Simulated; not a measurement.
Consider the ligand exchange at the Al–C bond: `C[CH2][Al]([OH])[F]` + `BO` → `B[O][Al]([OH])[F]` + ethane.

Computed with an electronic-structure code on PBE0-D4/def2-TZVP structures; ΔE is electronic, products minus reactants. CCSD(T)/CBS adds triple-zeta CCSD(T) − MP2 to the extrapolated MP2 energy (def2 sets, frozen cores). This one scheme is used for every species. Each species was taken in one conformer, which may not be the lowest.

`C[CH2][Al]([OH])[F]`:

```xyz
11

C    -1.131   -0.659    0.798
C    -0.784    0.462   -0.181
Al    1.079    0.569   -0.711
O     2.214   -0.532   -0.114
F     1.592    1.741   -1.759
H    -0.573   -0.567    1.733
H    -2.196   -0.659    1.051
H    -0.892   -1.643    0.387
H    -1.066    1.438    0.236
H    -1.383    0.373   -1.096
H     3.141   -0.523   -0.345
```

`BO`:

Z-matrix (Å, degrees):
```
B
O 1 1.348
H 1 1.196 2 116.8
H 1 1.202 2 120.7 3 -180.0
H 2 0.961 1 113.5 3 180.0
```

`B[O][Al]([OH])[F]`:

Cartesian coordinates in Å:
```
B -1.426 -1.299 0.300
O -0.370 -0.521 0.050
Al 0.942 0.463 -0.234
O 0.781 2.122 -0.049
F 2.363 -0.219 -0.689
H -1.601 -1.717 1.414
H -2.184 -1.571 -0.594
H 1.494 2.741 -0.198
```

`CC`:

Cartesian coordinates in Å:
```
C 0.408 0.599 -0.226
C -0.408 -0.599 0.226
H -0.199 1.300 -0.805
H 0.819 1.146 0.625
H 1.248 0.294 -0.856
H 0.199 -1.300 0.805
H -0.819 -1.146 -0.626
H -1.247 -0.295 0.856
```

```tsv
species	CCSD(T)/CBS(def2) energy (Eh)
`C[CH2][Al]([OH])[F]`	-496.85081
`BO`	-101.80414
`B[O][Al]([OH])[F]`	-518.98670
`CC`	-79.71954
```

Problem. Work out ΔE.

Solution. ΔE = (-518.98670) + (-79.71954) − (-496.85081) − (-101.80414) = -0.05129 Eh = -1.40 eV.

Largest T1 diagnostic among the species: 0.014.

From PBE to PBE0 (25 % exact exchange), in def2-TZVPP and without D4, ΔE moves by −0.08 eV. Leaving LDA and LC-ωPBE aside and taking each functional with its dispersion term where it has one, the values, not all of them listed here, spread over 0.29 eV, from BHLYP-D4 to PBE-D4. LDA lies +0.03 eV from PBE without D4.

Wall-clock times of runs on species here (5 to 11 atoms): PBE0-D4/def2-TZVPP single point (4 runs), 0.65 to 3.4 s each; PBE-D4/def2-TZVPP single point (4 runs), 0.75 to 3 s each; BHLYP-D4/def2-TZVPP single point (4 runs), 0.65 to 3.6 s each; PBE0-D4/def2-TZVP relaxation (4 runs), 2.7 to 32 s each; CCSD(T)/def2-TZVPP single point (4 runs), 2.5 s to 1.9 min each; PBE0-D4/def2-TZVP vibrational analysis (4 runs), 13 s to 2.1 min each. They ran on 2 to 4 threads of Arm Neoverse V1 or Arm Neoverse V2 (where recorded). Some hosts were shared, so the times are rough. The program was a development build.
